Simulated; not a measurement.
Input (B2PLYP/def2-TZVPD):

Input:
```yaml
crystal:
  periodic: [false, false, false]
  atoms:
    - {symbol: Al, position_ang: [-0.00000000, -0.00000000, -1.32719352]}
    - {symbol: Cl, position_ang: [0.00000000, 0.00000000, 1.01491269]}
basis:
  gaussian:
    orbitals: def2-TZVPD
hamiltonian:
  xc: {name: B2PLYP}
total_charge: -1
magnetization: {spin_polarized: true, initial_magnetization: 1}
correlation: {electrons: outside_noble_gas}
```

End of the output:

```
WARN dft: RAYON_NUM_THREADS=1 ignored (pool sized by the plan → 1); use --threads N
Functional definition: B2PLYP
integrals: 0.04 GiB planned
542 factors; integrals over basis functions are off by at most 1.4e-3 eV
mean field: 0.30 GiB planned
mean field evaluation 1: about -19111.0704 eV, gradient 1.5e1 eV
mean field evaluation 2: about -19111.1467 eV, gradient 1.4e1 eV
mean field evaluation 4: about -19112.5656 eV, gradient 1.2e0 eV
mean field evaluation 8: about -19112.6013 eV, gradient 8.1e-2 eV
mean field evaluation 16: about -19112.6016 eV, gradient 1.1e-3 eV
mean field evaluation 32: about -19112.3942 eV, gradient 1.6e0 eV
mean field -19112.60164662 eV, -702.3751555267 hartree, gradient 3.4e-6 eV, S^2 0.762041; 4 other end points of the search recorded, 0 dependent functions left out
10 core orbitals not correlated
reference -19112.60175788 eV, -702.3751596153 hartree; 6, 5 occupied and 73, 74 virtual orbitals, 542 factors
second order -8.34590838 eV of doubles, -0.00000000 eV of singles
Total energy: -19114.85515314 eV, -702.4579703638 hartree
```
